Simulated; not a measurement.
Ionisation ladder of tin, from Sn XXIII to Sn XLIV. Each ion is in the ground configuration listed by NIST, and IE = E(next ion) - E(this ion). Method: non-relativistic Kohn-Sham, LDA (Slater exchange, Perdew-Wang correlation), spin-unpolarised, spherical densities, point nucleus; relativity is left out, which matters for an element this heavy; computed with a radial shooting solver on a logarithmic mesh with Libxc functionals.

| species | configuration | E (hartree) | IE, Delta-SCF (eV) | -e(HOMO) (eV) | HOMO | IE, NIST (eV) | kind | error (eV) |
|---|---|---|---|---|---|---|---|---|
| Sn XXIII | [Ar] 3d10 | -5806.82024 | 1134.9 | 1099.4 | 3d | 1127 | theory | +7.9 |
| Sn XXIV | [Ar] 3d9 | -5765.11200 | 1207.1 | 1170.8 | 3d | 1195 | theory | +12.1 |
| Sn XXV | [Ar] 3d8 | -5720.75011 | 1280.9 | 1243.8 | 3d | 1269 | theory | +11.9 |
| Sn XXVI | [Ar] 3d7 | -5673.67721 | 1356.2 | 1318.3 | 3d | 1347 | theory | +9.2 |
| Sn XXVII | [Ar] 3d6 | -5623.83672 | 1433.1 | 1394.4 | 3d | 1421 | theory | +12.1 |
| Sn XXVIII | [Ar] 3d5 | -5571.17286 | 1511.4 | 1472.0 | 3d | 1508 | theory | +3.4 |
| Sn XXIX | [Ar] 3d4 | -5515.63067 | 1591.2 | 1551.0 | 3d | 1596 | theory | -4.8 |
| Sn XXX | [Ar] 3d3 | -5457.15613 | 1672.4 | 1631.6 | 3d | 1676 | theory | -3.6 |
| Sn XXXI | [Ar] 3d2 | -5395.69620 | 1755.1 | 1713.5 | 3d | 1763 | theory | -7.9 |
| Sn XXXII | [Ar] 3d1 | -5331.19902 | 1839.1 | 1796.8 | 3d | 1844 | theory | -4.9 |
| Sn XXXIII | [Ar] | -5263.61409 | 2067.7 | 2030.2 | 3p | 2074 | semi-emp. | -6.3 |
| Sn XXXIV | [Ne] 3s2 3p5 | -5187.62762 | 2143.1 | 2105.3 | 3p | 2142 | semi-emp. | +1.0 |
| Sn XXXV | [Ne] 3s2 3p4 | -5108.86921 | 2219.2 | 2181.1 | 3p | 2227 | semi-emp. | -7.8 |
| Sn XXXVI | [Ne] 3s2 3p3 | -5027.31628 | 2295.7 | 2257.4 | 3p | 2326 | semi-emp. | -30.3 |
| Sn XXXVII | [Ne] 3s2 3p2 | -4942.94932 | 2372.7 | 2334.2 | 3p | 2443 | semi-emp. | -70.3 |
| Sn XXXVIII | [Ne] 3s2 3p1 | -4855.75368 | 2449.9 | 2411.3 | 3p | 2499 | semi-emp. | -49.1 |
| Sn XXXIX | [Ne] 3s2 | -4765.72301 | 2605.5 | 2569.4 | 3s | 2687 | semi-emp. | -81.5 |
| Sn XL | [Ne] 3s1 | -4669.97364 | 2675.0 | 2641.2 | 3s | 2762.5 | semi-emp. | -87.5 |
| Sn XLI | [Ne] | -4571.67026 | 6396.4 | 6290.7 | 2p | 6421 | semi-emp. | -24.6 |
| Sn XLII | [He] 2s2 2p5 | -4336.60662 | 6609.3 | 6502.5 | 2p | 6631 | semi-emp. | -21.7 |
| Sn XLIII | [He] 2s2 2p4 | -4093.72030 | 6824.0 | 6716.4 | 2p | 6859 | semi-emp. | -35.0 |
| Sn XLIV | [He] 2s2 2p3 | -3842.94126 | 7040.4 | 6932.0 | 2p | 7080 | semi-emp. | -39.6 |

Reference values: NIST Atomic Spectra Database (exp. = measured, semi-emp. = semi-empirical, theory = theoretical value adopted there). The ionisation energy per charge of the ion left behind rises most, in proportion, at Sn XLI ([Ne]), from 66.874 to 156.01 eV. Against the entries that are not theoretical the mean signed error is -1.2 % and the largest -3.2 %. Relativity is left out here, which matters for elements this heavy. Spin polarisation and multiplet splitting are left out, so open shells lie too high by an amount that depends on their filling.

Beside tabulated values, note that spin-unpolarised runs miss the spin-polarisation part of the exchange energy of open shells.

Time and hardware: 23 timed runs behind this took 0.04 to 0.11 s of wall time each (median 0.07 s), on one thread (processor not recorded).
